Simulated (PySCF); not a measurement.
# Electron correlation in Sb⁺ (antimony, charge +1)

[Kr] 4d10 5s1 5p3, high-spin 5S determinant (an excited configuration). Computed with PySCF 2.14 in x2c-QZVPPall, with scalar relativity by spin-free X2C-1e. Frozen: [Kr] 4d10; 4 electrons correlated.

```csv
level,correlation energy (mhartree)
CCSD,-21.67
(T),-0.29
CCSD(T),-21.96
```

Diagnostics: T1 = 0.0016, D1 = 0.0039, largest double amplitude 0.043.

Is a single reference adequate?

Yes, within this model without spin-orbit coupling: T1 lies below 0.03 and no double amplitude reaches 0.07.
